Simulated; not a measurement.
Calculated with an electronic-structure code (gas phase, PBE0-D4/def2-TZVP geometries, no zero-point term in ΔE). CCSD(T)/CBS is the MP2 limit (def2-TZVPP, def2-QZVPP) plus CCSD(T) − MP2 in def2-TZVPP, frozen cores. DFT in def2-TZVPP. For Ge outer-core shells are correlated without core-valence functions, which leaves a few kJ/mol of doubt a bond. Scalar relativity is left out up to krypton. Each species was taken in one conformer, which may not be the lowest.

Reaction (ligand exchange at a B–N bond): `BN(C)[SiH3]` + `O[CH2][GeH3]` → `BO[CH2][GeH3]` + `CN[SiH3]`

`BN(C)[SiH3]`:

Z-matrix (Å, degrees):
```
C
N 1 1.458
H 1 1.090 2 109.8
H 1 1.095 2 111.1 3 120.0
H 1 1.095 2 111.1 3 -120.0
Si 2 1.751 1 115.8 3 -180.0
B 2 1.396 1 121.9 3 0.1
H 6 1.488 2 109.3 1 -58.8
H 6 1.488 2 109.3 1 58.7
H 6 1.479 2 109.3 1 180.0
H 7 1.197 2 119.3 1 180.0
H 7 1.200 2 119.3 1 -0.0
```

`O[CH2][GeH3]`:

```xyz
9

O    -1.366   -0.003   -0.975
C    -0.070   -0.456   -0.634
Ge    0.501    0.496    0.991
H    -1.654   -0.462   -1.768
H     0.659   -0.255   -1.430
H    -0.051   -1.535   -0.431
H     0.543    2.008    0.727
H     1.909    0.007    1.378
H    -0.472    0.200    2.142
```

`BO[CH2][GeH3]`:

```xyz
11

B     1.825    0.902    0.561
O     0.497    0.826    0.723
C    -0.211   -0.400    0.623
Ge   -1.414   -0.367   -0.941
H     2.464   -0.093    0.339
H     2.317    1.988    0.650
H     0.483   -1.243    0.545
H    -0.803   -0.525    1.533
H    -2.402    0.801   -0.813
H    -2.186   -1.696   -1.005
H    -0.571   -0.195   -2.215
```

`CN[SiH3]`:

Z-matrix (Å, degrees):
```
C
N 1 1.447
H 1 1.093 2 109.5
H 1 1.094 2 110.9 3 -117.8
H 1 1.098 2 113.8 3 120.2
Si 2 1.716 1 123.0 3 -36.9
H 2 1.007 1 113.6 3 170.5
H 6 1.486 2 107.4 1 175.3
H 6 1.488 2 108.6 1 55.3
H 6 1.496 2 115.3 1 -64.3
```

| level | ΔE (kcal/mol) |
| --- | --- |
| r2SCAN-D4 | -1.1 |
| B2PLYP | -1.7 |
| PBE | -1.0 |
| MP2/def2-TZVPP | -0.2 |
| SCS-MP2/def2-TZVPP | -0.9 |
| CCSD(T)/def2-TZVPP | -0.5 |
| HF/def2-QZVPP | -3.4 |
| MP2/def2-QZVPP | -0.2 |

Task: What does CCSD(T)/CBS give? (An estimate is asked.)

Result: Computed: -0.4 kcal/mol. The listed levels differ from it by -0.7, -1.3, -0.6, 0.2, -0.5, -0.1, -3.0, 0.2 kcal/mol.

Largest T1 diagnostic among the species: 0.013.

In def2-TZVPP, CCSD(T) changes the Hartree–Fock value by +2.8 kcal/mol (the triples alone add +0.3 kcal/mol) and MP2 changes it by +3.1 kcal/mol.

CCSD(T)/CBS has its own doubt, a few kJ/mol and more with outer-core shells, so smaller differences from it don't rank the levels.

Wall-clock times of runs on species here (9 to 12 atoms): PBE0-D4/def2-TZVPP single point (4 runs), 1.2 to 5.5 s each on 2 to 4 threads; r2SCAN-D4/def2-TZVPP single point (4 runs), 2.1 to 9 s each on 2 to 4 threads; PBE0-D4/def2-TZVP relaxation (4 runs), 8 to 52 s each on 2 to 4 threads; MP2/def2-QZVPP single point (4 runs), 9.5 to 41 s each on 2 to 4 threads; CCSD(T)/def2-TZVPP single point (4 runs), 31 s to 11 min each on 2 to 4 threads; PBE0-D4/def2-TZVP vibrational analysis (3 runs), 52 s to 3.8 min each on 2 threads. They ran on AMD EPYC 9R45 or Arm Neoverse V1 (where recorded). Some hosts were shared, so the times are rough. The program was a development build.
